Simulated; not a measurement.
All-electron atom: Lr75+ in [Ar] 3d10.

All-electron calculation, Dirac Kohn-Sham, PBE, spin-unpolarised, spherical densities, finite nucleus; Fermi nuclear charge, rms radius 5.95 fm (estimated from 0.836 A^(1/3) + 0.57 fm). Program: a radial shooting solver on a logarithmic mesh with Libxc functionals.

Energy parts (eV):
part                       energy
total                  -873960.48
kinetic                1186405.07
electron-nucleus      -2167024.94
Hartree                 117054.84
exchange-correlation    -10395.44

Orbitals (lengths in bohr, moments of r in powers of bohr; <r^-3> diverges for s and p1/2):
orbital,occ.,eigenvalue (eV),<r^-3>,small-component weight
1s1/2,2,-158720.1,-,1.67e-01
2s1/2,2,-35263.67,-,4.05e-02
2p1/2,2,-34402.93,-,4.08e-02
2p3/2,4,-27526.95,54140,3.27e-02
3s1/2,2,-12838.52,-,1.46e-02
3p1/2,2,-12449.61,-,1.46e-02
3p3/2,4,-10739.86,14980,1.24e-02
3d3/2,4,-10158.62,2708,1.22e-02
3d5/2,6,-9830.224,1937,1.16e-02
4s1/2,0,-6462.508,-,6.98e-03
4p1/2,0,-6290.289,-,6.91e-03
4p3/2,0,-5667.562,5763,6.16e-03

The highest occupied level is 3d5/2 at -9830.2 eV. The density falls to 0.001 e/bohr^3 at r = 0.45 bohr. For comparison, the ionisation energy in NIST's Atomic Spectra Database is 9920 eV (theoretical). In exact Kohn-Sham theory the highest level is minus the ionisation energy, but local and semilocal functionals leave it too shallow, through self-interaction and a potential that decays too fast; potentials with the right tail come closer. The electron density at the nucleus is 1.553e+07 e/bohr^3. Summed over all electrons, <r^2> = 0.3215 bohr^2, which gives a Langevin (diamagnetic) susceptibility term of -0.255 x 10^-6 cm^3/mol.

Run on one thread of a shared host, so times are rough (AMD EPYC 7R43 64-Core Processor): 0.07 s of CPU time, 0.07 s wall, 13 iterations on 2189 mesh points.
